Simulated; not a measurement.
**Ligand exchange: C2H7FSi + SiH2(SiH3)F → CH7FSi2 + SiH2(CH3)F**

Gas-phase species: C2H7FSi `CC[SiH2]F`, singlet; SiH2(SiH3)F, singlet; CH7FSi2 `F[SiH2]C[SiH3]`, singlet; SiH2(CH3)F, singlet. The partners trade CH3 for SiH3: C–CH3 and Si–SiH3 bonds give way to C–SiH3 and Si–CH3.

Shapes, held fixed at every level: PBE0-D4/def2-TZVP. Flexible molecules stand in one conformer, not always the lowest. Programs: an electronic-structure code. Electronic energies: no zero-point or thermal term.

| level | kind | ΔE (kJ/mol) | less CCSD(T)/CBS estimate |
| --- | --- | --- | --- |
| HF/def2-TZVPP | Hartree–Fock | -71.9 | +0.2 |
| B3LYP-D4/def2-TZVPP | global hybrid | -66.9 | +5.2 |
| PBE0-D4/def2-TZVPP | global hybrid | -62.7 | +9.4 |
| B2PLYP/def2-TZVPP | double hybrid | -70.9 | +1.2 |
| MP2/def2-TZVPP | perturbation theory | -80.4 | -8.3 |
| CCSD(T)/def2-TZVPP | coupled cluster or CI | -71.2 | +0.9 |
| CCSD/def2-TZVPP | coupled cluster or CI | -71.1 | +1.0 |
| CCSD(T)/CBS estimate | coupled cluster or CI | -72.1 | 0.0 |

The highest level, CCSD(T)/CBS estimate, gives ΔE = -72.1 kJ/mol; the levels span -80.4 to -62.7. The column of differences is taken from that level and isn't an error. No measured value is set beside it here. The CBS estimate extrapolates MP2 from def2-TZVPP and def2-QZVPP and adds CCSD(T) − MP2 in the triple-zeta set, cores frozen.

Cost: 23 timed runs behind this (inputs of 8 to 11 atoms) needed 1.9 s to 1.7 min of wall time each (median 4.9 s), on 2 to 4 threads of AMD EPYC 7R13 or Arm Neoverse V2 (where recorded), plus one NVIDIA H100 GPU for 4 of the runs. Some hosts and some GPUs were shared, so the times are rough. The program was a development build.
